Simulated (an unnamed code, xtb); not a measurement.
**Ranking isomers of C5H4BFO**

8 gas-phase structures of C5H4BFO, from a drawn sample of its isomers (lower ones may exist). Each was relaxed with GFN2-xTB; where two conformers were screened, the lower at r2SCAN-D4/def2-SVP is listed:

A. `O=CC1=CC=C(F)B1`, a singlet
B. `O=CC1=CB(F)C=C1`, a singlet
C. `O=CC1=CBC(F)=C1`, a singlet
D. `O=CC1=CBC=C1F`, a singlet
E. `O=CC1=C(F)BC=C1`, a singlet
F. `O=CC1=CC(F)=CB1`, a singlet
G. `O=CC1=C(F)C=CB1`, a singlet
H. `O=CC1=CC=CB1F`, a singlet

Which do you expect lowest at r2SCAN-D4/def2-SVP, and how would the others follow?

Calculated order at r2SCAN-D4/def2-SVP: H (0.0), B (0.2), G (48.3), F (48.7), D (50.7), A (54.2), E (54.4), C (56.5) kcal/mol. Less than 1 kcal/mol parts H and B; G and F; A and E, so the order within those pairs means little.

Energies above the lowest of each column, in kcal/mol; the last columns are at PBE0-D3(BJ)/def2-SVP geometries and were run for some of them only (a dash: not run or not comparable):

```json
{"structure": "H", "GFN2-xTB": "0.0", "HF/STO-3G": "0.2", "r2SCAN-D4/def2-SVP": "0.0", "PBE0-D3(BJ)/def2-SVP": "0.1", "CCSD(T)/def2-SVP": "0.7"}
{"structure": "B", "GFN2-xTB": "0.4", "HF/STO-3G": "0.0", "r2SCAN-D4/def2-SVP": "0.2", "PBE0-D3(BJ)/def2-SVP": "0.0", "CCSD(T)/def2-SVP": "0.0"}
{"structure": "G", "GFN2-xTB": "29.0", "HF/STO-3G": "43.1", "r2SCAN-D4/def2-SVP": "48.3", "PBE0-D3(BJ)/def2-SVP": "–", "CCSD(T)/def2-SVP": "–"}
{"structure": "F", "GFN2-xTB": "29.4", "HF/STO-3G": "44.1", "r2SCAN-D4/def2-SVP": "48.7", "PBE0-D3(BJ)/def2-SVP": "–", "CCSD(T)/def2-SVP": "–"}
{"structure": "D", "GFN2-xTB": "31.9", "HF/STO-3G": "43.8", "r2SCAN-D4/def2-SVP": "50.7", "PBE0-D3(BJ)/def2-SVP": "–", "CCSD(T)/def2-SVP": "–"}
{"structure": "A", "GFN2-xTB": "30.7", "HF/STO-3G": "48.2", "r2SCAN-D4/def2-SVP": "54.2", "PBE0-D3(BJ)/def2-SVP": "–", "CCSD(T)/def2-SVP": "–"}
{"structure": "E", "GFN2-xTB": "31.3", "HF/STO-3G": "46.9", "r2SCAN-D4/def2-SVP": "54.4", "PBE0-D3(BJ)/def2-SVP": "–", "CCSD(T)/def2-SVP": "–"}
{"structure": "C", "GFN2-xTB": "32.3", "HF/STO-3G": "48.4", "r2SCAN-D4/def2-SVP": "56.5", "PBE0-D3(BJ)/def2-SVP": "–", "CCSD(T)/def2-SVP": "–"}
```

CCSD(T)/def2-SVP has B and H within 1 kcal/mol of each other at the bottom, and every level picks one of them. CCSD(T)/def2-SVP orders those it was run on as B (0.0), H (0.7) kcal/mol. Less than 1 kcal/mol parts B and H, so the order within that pair means little. Flexible structures stand in one conformer each, not always the lowest. Frequencies (GFN2-xTB) were run for B, H alone.

Over these structures GFN2-xTB departs from r2SCAN-D4/def2-SVP by 8.0 kcal/mol on average once a common shift is removed. The r2SCAN-D4/def2-SVP energy: about 1.7 s on a shared host (unnamed code).

Hardware for the timed runs behind this: 2 threads of Intel Xeon 6975P-C (Granite Rapids). The machines were shared with other jobs. The unnamed code was a development build.
